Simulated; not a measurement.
An input meant for `N#CC1=C(c2cccnc2)C2C=CC1C2` with charge +1 (charge 1, doublet; atoms displaced at random, 0.03 Å in each coordinate).

```yaml
crystal:
  periodic: [false, false, false]
  atoms:
    - {symbol: N, position_ang: [-0.583129, 3.532219, -0.497881]}
    - {symbol: C, position_ang: [-0.812433, 2.429307, -0.260547]}
    - {symbol: C, position_ang: [-1.047019, 1.092576, -0.054351]}
    - {symbol: C, position_ang: [-0.252664, 0.025347, 0.161876]}
    - {symbol: C, position_ang: [1.164425, 0.035407, 0.213915]}
    - {symbol: C, position_ang: [2.004422, 1.141543, 0.216880]}
    - {symbol: C, position_ang: [3.392480, 0.919981, 0.191169]}
    - {symbol: C, position_ang: [3.940965, -0.289661, 0.073348]}
    - {symbol: N, position_ang: [3.195195, -1.420955, -0.040670]}
    - {symbol: C, position_ang: [1.888500, -1.211540, -0.042712]}
    - {symbol: C, position_ang: [-1.129027, -1.179944, 0.301045]}
    - {symbol: C, position_ang: [-1.914075, -1.410346, -1.062418]}
    - {symbol: C, position_ang: [-2.701493, -0.297275, -1.255725]}
    - {symbol: C, position_ang: [-2.519200, 0.529174, -0.070141]}
    - {symbol: C, position_ang: [-2.353040, -0.502611, 1.069085]}
    - {symbol: H, position_ang: [1.546614, 2.098535, 0.443894]}
    - {symbol: H, position_ang: [4.010966, 1.855544, 0.340623]}
    - {symbol: H, position_ang: [5.040015, -0.449310, 0.005880]}
    - {symbol: H, position_ang: [1.267311, -2.155763, -0.112080]}
    - {symbol: H, position_ang: [-0.730587, -2.115765, 0.798139]}
    - {symbol: H, position_ang: [-1.702261, -2.179618, -1.713391]}
    - {symbol: H, position_ang: [-3.290863, -0.119367, -2.082154]}
    - {symbol: H, position_ang: [-3.354774, 1.235788, 0.191184]}
    - {symbol: H, position_ang: [-2.014096, -0.111015, 2.043489]}
    - {symbol: H, position_ang: [-3.152233, -1.235793, 1.159207]}
basis:
  gaussian: {orbitals: def2-mTZVP}
total_charge: 1
magnetization: {spin_polarized: true, initial_magnetization: 1}
hamiltonian: {xc: {name: wB97X-V}}
outputs: {forces: true}
output: {forces: true}
```

```sh
$ dft run in.yaml --threads 4 --pin off --events-out ev --progress --plain --max-ram 6963MiB
```

It prints (some lines left out):

```
Error: YAML parse error: error: line 34 column 1: unknown field `outputs`, expected one of crystal, accuracy, basis, kpoints, hamiltonian, magnetization, projection, total_charge, correlation, batch, efield, external_charges, scf, relax, neb, saddle, md, ramp, phonons, dielectric, real_time, elastic, magnetic_configurations, gw, evaluate, workflow, output, checkpoint, execution
  --> <input>:34:1
   |
32 | magnetization: {spin_polarized: true, initial_magnetization: 1}
33 | hamiltonian: {xc: {name: wB97X-V}}
34 | outputs: {forces: true}
   | ^ unknown field `outputs`, expected one of crystal, accuracy, basis, kpoints, hamiltonian, magnetization, projection, total_charge, correlation, batch, efield, external_charges, scf, relax, neb, saddle, md, ramp, phonons, dielectric, real_time, elastic, magnetic_configurations, gw, evaluate, workflow, output, checkpoint, execution
35 | output: {forces: true}
   |
```

(1) What is wrong with this run?

Answers

(1) The input holds a key that doesn't belong there. The input was rejected before any iteration.

Timing: the run behind this (25 atoms in its input) lasted 0.05 s of wall time on 4 threads of Arm Neoverse V1. The host was shared, and the program was a development build.
